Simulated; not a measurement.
H$_{6}$Al$_{2}$O$_{2}$, singlet, at a GFN2-xTB geometry (such geometries of metal compounds can be far from the true shape). Base run: HF/def2-SV(P).

Here is a job for the program.
Input:
```yaml
crystal:
  periodic: [false, false, false]
  atoms:
    - {symbol: Al, position_ang: [1.36847946, 0.15965929, 0.00308650]}
    - {symbol: Al, position_ang: [-1.36847946, -0.15965929, -0.00308650]}
    - {symbol: O, position_ang: [-0.14081808, 1.20708910, -0.00529499]}
    - {symbol: H, position_ang: [-0.25165723, 2.15719961, -0.00946273]}
    - {symbol: H, position_ang: [2.06409913, 0.24681461, 1.37200260]}
    - {symbol: H, position_ang: [2.07156492, 0.23568967, -1.36267493]}
    - {symbol: O, position_ang: [0.14081808, -1.20708910, 0.00529499]}
    - {symbol: H, position_ang: [0.25165723, -2.15719961, 0.00946273]}
    - {symbol: H, position_ang: [-2.07156492, -0.23568967, 1.36267493]}
    - {symbol: H, position_ang: [-2.06409913, -0.24681461, -1.37200260]}
basis:
  gaussian:
    orbitals: def2-SV_P_.json
hamiltonian:
  xc: hf
```
The basis file holds def2-SV(P) in the JSON format of the Basis Set Exchange.

Variants of this job, named by their change:

```json
[
 {"change": "base", "ΔE vs base (mEh)": "0.000"},
 {"change": "nuclear_model = gaussian", "ΔE vs base (mEh)": "0.257"},
 {"change": "forces = on", "ΔE vs base (mEh)": "0.000"},
 {"change": "point_charge = charge:-1.0 position_ang:3.5266, -3.1179, 2.8266", "ΔE vs base (mEh)": "-3.422"},
 {"change": "point_charge = charge:1.0 position_ang:-1.9021, 5.1165, -0.5934", "ΔE vs base (mEh)": "12.689"},
 {"change": "accuracy = high", "ΔE vs base (mEh)": "-0.008"},
 {"change": "fitting.mean_field = def2-universal-JKFIT", "ΔE vs base (mEh)": "0.089"},
 {"change": "lower_state_search = light", "ΔE vs base (mEh)": "0.000"},
 {"change": "lower_state_search = full", "ΔE vs base (mEh)": "0.000"},
 {"change": "point_charge = charge:0.5 position_ang:3.5995, 3.353, 2.439", "ΔE vs base (mEh)": "-1.369"},
 {"change": "lower_state_search = off", "ΔE vs base (mEh)": "0.000"}
]
```
